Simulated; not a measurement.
H6Al2O2, singlet, at a GFN2-xTB geometry (such geometries of metal compounds can be far from the true shape); CASSCF(2,3)/STO-3G run with an electronic-structure code.

Here is a job for the program.
Input:
```yaml
crystal:
  periodic: [false, false, false]
  atoms:
    - {symbol: Al, position_ang: [1.36849275, 0.15960870, -0.00757608]}
    - {symbol: Al, position_ang: [-1.36849275, -0.15960870, 0.00757608]}
    - {symbol: O, position_ang: [-0.14082210, 1.20710104, -0.00662526]}
    - {symbol: H, position_ang: [-0.25166317, 2.15721025, -0.01184000]}
    - {symbol: H, position_ang: [2.07444989, 0.24945000, 1.35586551]}
    - {symbol: H, position_ang: [2.06124104, 0.23289984, -1.37876102]}
    - {symbol: O, position_ang: [0.14082210, -1.20710104, 0.00662526]}
    - {symbol: H, position_ang: [0.25166317, -2.15721025, 0.01184000]}
    - {symbol: H, position_ang: [-2.06124104, -0.23289984, 1.37876102]}
    - {symbol: H, position_ang: [-2.07444989, -0.24945000, -1.35586551]}
basis:
  gaussian:
    orbitals: STO-3G
hamiltonian:
  xc: hf
magnetization: {spin_polarized: false}
correlation: {active_space: {window: {electrons: 2, orbitals: 3}}}
```

Problem. Write the output that the program gives for this input, abridged.

Solution. 
```
Functional definition: HF
423 factors; integrals over basis functions are off by at most 8.0e-5 eV
mean field evaluation 1: about -17124.6466 eV, gradient 2.4e1 eV
mean field evaluation 2: about -17124.7075 eV, gradient 2.5e1 eV
mean field evaluation 4: about -17126.8456 eV, gradient 1.3e0 eV
mean field evaluation 8: about -17126.8524 eV, gradient 1.3e-6 eV
mean field -17126.85235114 eV, -629.4002149068 hartree, gradient 5.9e-7 eV, S^2 0.000000; 0 other end points of the search recorded, 0 dependent functions left out
reference -17126.85235114 eV, -629.4002149068 hartree; 24, 24 occupied and 10, 10 virtual orbitals, 423 factors
state -17127.26547846 eV, -629.4153970561 hartree
Total energy: -17127.26547846 eV, -629.4153970561 hartree
```
